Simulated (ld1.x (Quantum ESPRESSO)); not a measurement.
radium: excitation energies, all-electron against TM

Ra (Z = 88), norm-conserving Troullier–Martins (Kleinman–Bylander form), made with ld1.x (Quantum ESPRESSO) 7.5 (LDA (PZ), scalar-relativistic). Core [Xe] 4f14 5d10, reference 6s2 6p6 6d0 7s0 7p0 (charge +2). Waves: 6s (bound): rc 2.70 bohr; 6p (bound): rc 2.00 bohr; 6d (bound, empty): rc 3.35 bohr. Local part: the d channel. Core correction: none.

Energies are relative to the spin-unpolarised reference configuration 6s2 6p6 6d0 7s0 7p0; without spin polarisation the order of configurations can differ from experiment. Spin-polarised rows fill each open shell by Hund’s rule, majority spin first. The frozen-core shift is the all-electron ΔE with the core orbitals held at their reference shape minus the fully relaxed ΔE.

| valence configuration | charge | ΔE all-electron (eV) | error AE − PS (meV) | frozen-core shift (meV) |
| --- | --- | --- | --- | --- |
| 6s2 6p6 6d0 7s2 7p0 | 0 | -16.002 | +899 | -1.7 |
| 6s2 6p6 6d0 7s1 7p0 | +1 | -10.356 | +644 | -1.2 |
| 6s2 6p6 6d0 7s1.5 7p0 | +0.5 | -13.747 | +807 | -1.3 |
| 6s1 6p6 6d0 7s2 7p0 | +1 | 24.213 | +1935 | +50 |
| 6s2 6p6 6d0.5 7s1.5 7p0 | 0 | -15.003 | +665 | -0.2 |
| 6s2 6p6 6d0 7s1 7p1 | 0 | -13.557 | +539 | -1.9 |
| 6s2 6p6 6d0 7s1 7p0 (spin-polarised) | +1 | -10.493 | +646 | -1.2 |
| 6s2 6p6 6d0 7s1.5 7p0 (spin-polarised) | +0.5 | -13.774 | +808 | -1.4 |

(1) What are ΔE and the potential's error for 6s2 6p6 6d1 7s0 7p0?

Levels in the configuration 6s2 6p6 6d0 7s1 7p0 (spin-polarised):

| level | all-electron (eV) | pseudo (eV) |
| --- | --- | --- |
| 6s up | -40.933 | -40.438 |
| 6p up | -22.410 | -21.987 |
| 7s up | -8.183 | -8.597 |
| 6s down | -40.880 | -40.237 |
| 6p down | -22.292 | -21.829 |

Answers

(1) ΔE = -8.677 eV all-electron; the error (AE − PS) is -0.6 meV.

A variational frozen-core shift is positive and of second order in the change. This column holds negative values, so the frozen-core run of ld1.x carries numerical noise or an error of first order here, and the column gives no more than the rough size of the effect.

Timing: the calculation behind this took 3 s of wall time on one thread (processor not recorded).
